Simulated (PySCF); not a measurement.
Screening by computed properties: pick the candidate that meets the target.

All species are isolated and taken at one optimised geometry, non-relativistic unless stated. Electronic properties by PySCF.

Dipoles, sizes and rotational constants follow the conformer. The torsions of the flexible species, by atom-mapped SMILES:
- `[CH3:1][O:2][SiH2:3][SiH2:4][O:5][CH3:6]`: C1–O2–Si3–Si4 -56°, O2–Si3–Si4–O5 -174°, Si3–Si4–O5–C6 -178°
- `[CH3:1][O:2][Si@H:3]([CH3:4])[O:5][SiH3:6]`: C1–O2–Si3–C4 167°, O2–Si3–O5–Si6 65°
- `[OH:1][CH2:2][CH2:3][SiH2:4][O:5][SiH3:6]`: O1–C2–C3–Si4 40°, C2–C3–Si4–O5 163°, H–O1–C2–C3 -175°
- `[CH3:1][SiH2:2][O:3][Si@H:4]([CH3:5])[OH:6]`: C1–Si2–O3–Si4 168°, Si2–O3–Si4–C5 -14°, H–O6–Si4–O3 -42°
- `[CH3:1][O:2][CH2:3][SiH2:4][O:5][SiH3:6]`: C1–O2–C3–Si4 179°, O2–C3–Si4–O5 -58°, C3–Si4–O5–Si6 33°

Task: Wanted: dipole moment between 0.8 D and 2 D (CAM-B3LYP/def2-SVPD) and lowest triplet excitation (Tamm–Dancoff) below 7 eV (TDA CAM-B3LYP/def2-SVPD), at GFN2-xTB geometries. Which candidate meets both?
A. `CO[Si@H](C)O[SiH3]`
B. `C[SiH2]O[Si@H](C)O`
C. `CO[SiH2][SiH2]OC`
D. `OCC[SiH2]O[SiH3]`

Result: C. Computed values:
| species | dipole moment | lowest triplet excitation (Tamm–Dancoff) |
| --- | --- | --- |
| CO[Si@H](C)O[SiH3] | 0.53 D | 7.17 eV |
| C[SiH2]O[Si@H](C)O | 1.07 D | 7.40 eV |
| CO[SiH2][SiH2]OC | 1.78 D | 5.26 eV |
| OCC[SiH2]O[SiH3] | 2.32 D | 6.65 eV |

Task: Wanted: electronic spatial extent ⟨r²⟩ about the centre of nuclear charge between 1200 bohr² and 1400 bohr² (CAM-B3LYP/def2-SVPD) and lowest singlet excitation below 7.3 eV (TDDFT CAM-B3LYP/def2-SVPD), at GFN2-xTB geometries. Which candidate meets both?
A. `OCC[SiH2]O[SiH3]`
B. `CO[SiH2][SiH2]OC`
C. `C[C@@]1(F)CS1`
D. `CO[Si@H](C)O[SiH3]`
E. `C([SiH2]O[SiH3])OC`
F. `C[SiH2]O[Si@H](C)O`

Result: B. Computed values:
```csv
species,electronic spatial extent ⟨r²⟩ about the centre of nuclear charge,lowest singlet excitation
C[C@@]1(F)CS1,474 bohr²,4.92 eV
CO[Si@H](C)O[SiH3],1112 bohr²,7.49 eV
C([SiH2]O[SiH3])OC,1178 bohr²,7.14 eV
C[SiH2]O[Si@H](C)O,1240 bohr²,7.64 eV
CO[SiH2][SiH2]OC,1350 bohr²,5.86 eV
OCC[SiH2]O[SiH3],1415 bohr²,6.94 eV
```

Task: Wanted: static isotropic polarisability below 82 au (CAM-B3LYP/def2-SVPD) and HOMO energy above -8.6 eV (CAM-B3LYP/def2-SVPD), at GFN2-xTB geometries. Which candidate meets both?
A. `C[C@@]1(F)CS1`
B. `O([SiH3])[Si@H](OC)C`
C. `O(C[SiH2]O[SiH3])C`
D. `CO[SiH2][SiH2]OC`

Result: A. Computed values:
| species | static isotropic polarisability | HOMO energy |
| --- | --- | --- |
| C[C@@]1(F)CS1 | 55.8 au | -8.31 eV |
| O([SiH3])[Si@H](OC)C | 80.5 au | -9.48 eV |
| O(C[SiH2]O[SiH3])C | 83.4 au | -9.15 eV |
| CO[SiH2][SiH2]OC | 86.3 au | -8.95 eV |

Task: Wanted: HOMO–LUMO gap above 10 eV (CAM-B3LYP/def2-SVPD) and smallest rotational constant above 1.1 GHz (GFN2-xTB), at GFN2-xTB geometries. Which candidate meets both?
A. `C[C@@]1(F)CS1`
B. `O([SiH3])[Si@H](OC)C`
C. `O(C[SiH2]O[SiH3])C`
D. `CO[SiH2][SiH2]OC`

Result: B. Computed values:
| species | HOMO–LUMO gap | smallest rotational constant |
| --- | --- | --- |
| C[C@@]1(F)CS1 | 9.05 eV | 3.101 GHz |
| CO[SiH2][SiH2]OC | 9.26 eV | 0.877 GHz |
| O(C[SiH2]O[SiH3])C | 10.21 eV | 1.026 GHz |
| O([SiH3])[Si@H](OC)C | 10.42 eV | 1.137 GHz |

Time and hardware: 6 timed runs behind this (TDDFT CAM-B3LYP/def2-SVPD; inputs of 10 to 16 atoms) needed 29 to 76 s of wall time each (median 57 s), on one thread of various Arm Neoverse and Intel Xeon processors. The hosts were shared, so the times are rough.
